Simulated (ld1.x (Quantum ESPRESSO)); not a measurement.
# PBE PAW dataset for Ir (Z = 77), scalar-relativistic all-electron reference.

| Item | Value |
| --- | --- |
| Element | iridium |
| Generator | ld1.x (Quantum ESPRESSO) 7.5 |
| Type | PAW |
| Functional | PBE |
| Relativity | scalar-relativistic |
| Frozen core | [Kr] 4d10 4f14 5s2 |
| Valence charge | 15 |
| Reference configuration | 5p6 5d7 6s2 6p0 |
| Partial waves | 6s (bound): rcut 1.50, rcutus 1.85 bohr; 6s channel at 2.3 Ry: rcut 1.50, rcutus 1.85 bohr; 5p (bound): rcut 1.50, rcutus 1.70 bohr; 6p (bound, empty): rcut 1.50, rcutus 1.70 bohr; 5d (bound): rcut 1.60, rcutus 1.85 bohr; 5d channel at 0.5 Ry: rcut 1.60, rcutus 1.85 bohr |
| Local potential | all-electron potential smoothed inside 1.45 bohr (lloc = -1) |
| Core correction | Bessel-smoothed model core inside 1.25 bohr |
| Augmentation charge | PSQ, inside the norm-conserving radii |

Q: Is a potential produced?

A: No. ld1.x (Quantum ESPRESSO) 7.5 stopped with "new_paw_hamiltonian: negative rho": the pseudo-density turned negative during the self-consistent test, most likely because a state had been found with a wrong node count and its wave set to zero before. Before that it printed "Warning: n=1, l=0 expected 0 nodes, found 1".

The run behind this lasted 0.46 s of wall time on one thread (processor not recorded).
